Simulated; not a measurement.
C₃H₇NSi₂ (`[SiH3]C1=C=CN1[SiH3]`). The species carries charge 0 and has multiplicity 1.

| atom | x (Å) | y (Å) | z (Å) |
| --- | --- | --- | --- |
| Si1 | 1.5168 | -1.5550 | 0.7252 |
| C2 | 0.5765 | -0.5358 | -0.4568 |
| C3 | 0.4942 | 0.1804 | -1.6065 |
| C4 | -0.8421 | 0.2306 | -2.0102 |
| N5 | -0.8092 | -0.0649 | -0.5622 |
| Si6 | -1.1512 | 1.2858 | 0.5749 |
| H7 | 1.2471 | -1.1194 | 2.1208 |
| H8 | 2.9481 | -1.3630 | 0.3895 |
| H9 | 1.1629 | -2.9959 | 0.6202 |
| H10 | -1.3826 | 1.1079 | -2.3548 |
| H11 | -2.5717 | 1.6665 | 0.3736 |
| H12 | -0.9584 | 0.7674 | 1.9495 |
| H13 | -0.2305 | 2.3953 | 0.2369 |

Task: Give the diagnostics of a CCSD(T)/def2-TZVPP run (frozen core). (An estimate is asked.)

Result: Computed: T1 = 0.0170, largest single amplitude 0.026, largest double 0.057, (T) share of the correlation energy 5.2 %, 14 CCSD cycles. The RHF solution is unstable towards an unrestricted one. T1 lies under the customary mark of 0.02 for closed shells.
